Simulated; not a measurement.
Cf10+, 88 electrons, occupied as [Hg] 5f6 6p2. Calculated with a radial shooting solver on a logarithmic mesh with Libxc functionals: scalar-relativistic Kohn-Sham, SCAN, spin-polarised, spherical densities, finite nucleus; open shells are filled with parallel spins first (spin-orbit coupling, left out, can overturn this in heavy ions); meta-GGA in the generalised Kohn-Sham scheme; Fermi nuclear charge, rms radius 5.84 fm (estimated from 0.836 A^(1/3) + 0.57 fm).

Radial electron density D(r) = 4 pi r^2 rho(r):

```
   r/bohr * D(r) (the largest magnitude, 196, reaches the edge; | marks zero)
 0.001395 |            *
 0.001611 |              *
  0.00186 |                *
 0.002148 |                   *
 0.002481 |                      *
 0.002865 |                         *
 0.003309 |                            *
 0.003791 |                               *
 0.004378 |                                  *
 0.005056 |                                    *
 0.005839 |                                      *
 0.006744 |                                       *
 0.007788 |                                        *
 0.008995 |                                       *
  0.01039 |                                      *
    0.012 |                                    *
  0.01374 |                                   *
  0.01587 |                                  *
  0.01833 |                                   *
  0.02117 |                                      *
  0.02445 |                                          *
  0.02824 |                                                *
  0.03261 |                                                    *
  0.03766 |                                                      *
  0.04349 |                                                     *
  0.04983 |                                                 *
  0.05755 |                                             *
  0.06646 |                                           *
  0.07676 |                                            *
  0.08864 |                                                *
   0.1024 |                                                    *
   0.1182 |                                                    *
   0.1365 |                                              *
   0.1577 |                                      *
   0.1807 |                                 *
   0.2086 |                                  *
    0.241 |                                      *
   0.2783 |                                      *
   0.3214 |                                 *
   0.3712 |                        *
   0.4286 |                 *
    0.495 |             *
   0.5717 |            *
    0.655 |            *
   0.7564 |          *
   0.8736 |       *
    1.009 |     *
    1.165 |   *
    1.346 | *
    1.554 |*
    1.795 |*
    2.073 *
    2.375 *
    2.743 *
    3.167 *
    3.658 *
```

D(r) has 4 maxima, at r = 0.00748, 0.0386, 0.109, 0.265 bohr, and minima at 0.0156, 0.0681, 0.190 bohr, inside which lie 1.82, 10.75, 30.17 electrons.

Timing: the run behind this took 0.29 s of wall time on one thread (processor not recorded).
